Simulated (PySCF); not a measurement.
**`C#Cc1ccc(C(F)(F)F)o1`, C7H3F3O**

Geometry:
| atom | x (Å) | y (Å) | z (Å) |
| --- | --- | --- | --- |
| C1 | 3.285 | 1.654 | 0.196 |
| C2 | 2.281 | 0.983 | 0.081 |
| C3 | 1.127 | 0.182 | -0.062 |
| C4 | 0.951 | -1.118 | -0.474 |
| C5 | -0.446 | -1.372 | -0.411 |
| C6 | -1.008 | -0.209 | 0.031 |
| C7 | -2.424 | 0.162 | 0.312 |
| F8 | -2.620 | 0.445 | 1.602 |
| F9 | -2.802 | 1.232 | -0.387 |
| F10 | -3.223 | -0.854 | -0.013 |
| O11 | -0.076 | 0.730 | 0.247 |
| H12 | 4.172 | 2.252 | 0.302 |
| H13 | 1.740 | -1.798 | -0.783 |
| H14 | -0.974 | -2.289 | -0.661 |

Method: quadratic response CAM-B3LYP/aug-cc-pVDZ first hyperpolarisability, Taylor convention, gas phase (PySCF 2.14.0). Geometry: PBE0-D3(BJ)/def2-SVP.

(1) Give the tensor of the static β(0;0,0) in the axes of these coordinates.

Results:

(1) In au, Taylor convention; rows are the first index (the induced dipole):
|  | xx | yy | zz | xy | xz | yz |
| --- | --- | --- | --- | --- | --- | --- |
| x | -156.6 | -104.2 | -41.6 | -114.2 | -30.0 | -6.1 |
| y | -114.2 | +5.5 | +14.9 | -104.2 | -6.1 | +0.5 |
| z | -30.0 | +0.5 | +31.8 | -6.1 | -41.6 | +14.9 |

Norm of βᵢ = ⅓ Σⱼ (βᵢⱼⱼ + βⱼᵢⱼ + βⱼⱼᵢ): 316.6 au, hyper-Rayleigh value 133.2 au.

The PySCF run behind this (14 atoms in its input) took 67 s on one thread of Arm Neoverse V2, with a peak memory of 1.2 GiB. The host was shared, so the time is rough.
